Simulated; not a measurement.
Results of a calculation; reference values are marked as such.
Kr23+, configuration [Ne] 3s2 4s1 (not the ground configuration).

Code: a radial shooting solver on a logarithmic mesh with Libxc functionals. Model: non-relativistic Kohn-Sham, revTPSS, spin-unpolarised, spherical densities, point nucleus; meta-GGA in the generalised Kohn-Sham scheme.

Energy parts (eV):
total: -65260.026
kinetic: 65245.964
electron-nucleus: -140129.722
Hartree: 11301.611
exchange-correlation: -1677.879

Orbitals (lengths in bohr, moments of r in powers of bohr; <r^-3> diverges for s and p1/2):
| orbital | occ. | eigenvalue (eV) | <r^4> | <r> | <r^-3> | <r^2> |
|---|---|---|---|---|---|---|
| 1s | 2 | -15006.77 | 0.00001472 | 0.04241 | - | 0.002408 |
| 2s | 2 | -2844.519 | 0.002693 | 0.1846 | - | 0.03995 |
| 2p | 6 | -2679.779 | 0.001833 | 0.1590 | 1427 | 0.03069 |
| 3s | 2 | -1080.972 | 0.08039 | 0.4550 | - | 0.2350 |
| 4s | 1 | -561.9363 | 0.9339 | 0.8588 | - | 0.8274 |

The highest occupied level is 4s at -561.94 eV. Summed over all electrons, <r^2> = 1.566 bohr^2, which gives a Langevin (diamagnetic) susceptibility term of -1.24 x 10^-6 cm^3/mol. The density falls to 0.001 e/bohr^3 at r = 1.64 bohr.

Run time: the calculation behind this took 0.07 s of wall time on one thread (processor not recorded).
